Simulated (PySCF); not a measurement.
## A survey of ¹⁵N NMR shifts

Calculated, not measured (PySCF): geometry: GFN2-xTB, shielding tensors at PBE0/pcSseg-1 (GIAO). No relativistic terms, rapidly exchanging positions averaged, single conformer, no solvent.

Shieldings were converted by a linear fit to measured shifts: ¹⁵N: δ = -148.07 − 0.921σ (rms 6.3 ppm, 71 shifts vs CH3NO2, solution or neat liquid). A few per cent of atoms miss by over 2 rms, more outside the fitted compound classes.

Give the ¹⁵N shifts of `CCCNNCC(F)(F)F`, `FCc1nc[nH]n1`, `CC#C[Si@@H]1C[SiH2][C@H](C#N)C1`, `N#C[C@@H]1CC[C@@H]1[SiH2]C#C[SiH3]`, `C#Cc1csnn1`.

## Answers


| compound | environment | δ (ppm) |
| --- | --- | --- |
| [CH3:1][CH2:2][CH2:3][NH:4][NH:5][CH2:6][C:7]([F:8])([F:9])[F:10] | N4: nitrogen bonded to O or N | -300.0 |
| [CH3:1][CH2:2][CH2:3][NH:4][NH:5][CH2:6][C:7]([F:8])([F:9])[F:10] | N5: nitrogen bonded to O or N | -311.0 |
| [F:1][CH2:2][c:3]1[n:4][cH:5][nH:6][n:7]1 | N7: pyridine-type nitrogen of an azole | -85.0 |
| [F:1][CH2:2][c:3]1[n:4][cH:5][nH:6][n:7]1 | N4: pyridine-type nitrogen of an azole | -120.5 |
| [F:1][CH2:2][c:3]1[n:4][cH:5][nH:6][n:7]1 | N6: pyrrole-type ring nitrogen | -185.1 |
| CC#C[Si@@H]1C[SiH2][C@H](C#N)C1 | nitrile nitrogen | -124.4 |
| N#C[C@@H]1CC[C@@H]1[SiH2]C#C[SiH3] | nitrile nitrogen | -115.3 |
| [CH:1]#[C:2][c:3]1[cH:4][s:5][n:6][n:7]1 | N7: pyridine-type nitrogen of an azole | 48.2 |
| [CH:1]#[C:2][c:3]1[cH:4][s:5][n:6][n:7]1 | N6: pyridine-type nitrogen of an azole | 27.5 |

Run times: 5 timed runs behind this (PBE0/pcSseg-1 NMR shielding; inputs of 9 to 21 atoms) took 11 to 86 s of wall time each (median 44 s), on one thread of various Arm Neoverse and Intel Xeon processors. The hosts were shared with other jobs.
